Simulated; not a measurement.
Isomers of CH3FGeOS, relaxed with PBE0-D4/def2-TZVP; electronic energies, one conformer each and not always the lowest. Functionals use def2-TZVPP; CBS adds triple-zeta CCSD(T) − MP2 to the MP2 limit of def2-TZVPP and def2-QZVPP.

Outer-core shells of Ge are correlated without core-valence functions. Scalar relativity is left out up to krypton. Spin–orbit coupling is left out.

Question: Order them by energy at frozen-core CCSD(T)/CBS, lowest first. (Best estimate.)
A. `[F][Ge]1([SH])[CH2][O]1`
B. `F[C]1(S)[O][GeH2]1`
C. `[F][GeH]1[O]C[S]1`

Answer: C (0.0 kJ/mol), A (97.1 kJ/mol), B (288.2 kJ/mol).

Question: How do B3LYP, HF/CBS(def2), r2SCAN-D4, B2PLYP place them (kJ/mol, against `[F][GeH]1[O]C[S]1`)? (Best estimate.)

Answer: The calculation gave: 
```
                   isomer  B3LYP  HF/CBS(def2)  r2SCAN-D4  B2PLYP
     `F[C]1(S)[O][GeH2]1`  273.8         330.1      270.3   285.4
`[F][Ge]1([SH])[CH2][O]1`   92.7         119.4       92.8    95.6
```

B3LYP here is the variant with VWN-RPA as its local correlation; programs differ in this.

Wall-clock times of runs on species here (8 atoms): PBE0-D4/def2-TZVPP single point (3 runs), 3 s each; CCSD(T)/def2-TZVPP single point (3 runs), 2.4 min each. They ran on 4 threads of Arm Neoverse V1. The hosts were shared, so the times are rough. The program was a development build.
